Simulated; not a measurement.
B₃C₂, relaxed as a doublet with UKS PBE0-D4/def2-SVP, starting from the GFN2-xTB geometry. Force threshold 0.02 eV/Å.

The charge 0 doublet is spin-contaminated (final ⟨S²⟩ up to 1.26, 0.75 for a pure state). The structure comes from a short search, and lower isomers may exist.

Start:

Cartesian coordinates in Å:
```
B -0.454 -1.447 0.341
B 0.581 0.895 -1.046
B -0.377 -0.032 0.996
C 0.095 -0.528 -0.562
C 0.156 1.112 0.270
```

| step | energy (eV) | largest force component (eV/Å) | SCF passes |
| --- | --- | --- | --- |
| 1 | -4084.4691 | 1.672 | 90 |
| 2 | -4084.7518 | 1.738 | 58 |
| 3 | -4084.8298 | 1.541 | 52 |
| 4 | -4084.9625 | 0.594 | 47 |
| 5 (rejected) | -4084.8922 | 1.507 | 48 |
| 6 | -4084.9860 | 0.401 | 48 |
| 7 (rejected) | -4084.9812 | 0.692 | 47 |
| 8 | -4084.9974 | 0.344 | 46 |
| 9 | -4085.0347 | 0.479 | 49 |
| 10 | -4085.0995 | 0.916 | 53 |
| 11 | -4085.2061 | 1.413 | 72 |
| 12 | -4085.3071 | 1.849 | 68 |
| 13 | -4085.4940 | 1.895 | 76 |
| 14 | -4085.6700 | 1.780 | 74 |
| 15 | -4085.8245 | 0.845 | 74 |
| 16 | -4085.8758 | 0.167 | 71 |
| 17 | -4085.8761 | 0.093 | 70 |
| 18 | -4085.8774 | 0.008 | 69 |

Force components are those of the run's own axes.

End:

Cartesian coordinates in Å:
```
B -0.515 -1.510 0.319
B 0.448 0.686 -0.733
B -0.227 0.073 0.682
C 0.067 -0.736 -0.722
C 0.228 1.488 0.454
```

Bonds formed: B2–B3 (atoms count from 1).

No frequencies were taken in this run, so the end may be a saddle point.

It took 19 s on 4 threads of Arm Neoverse V2 on a shared host.
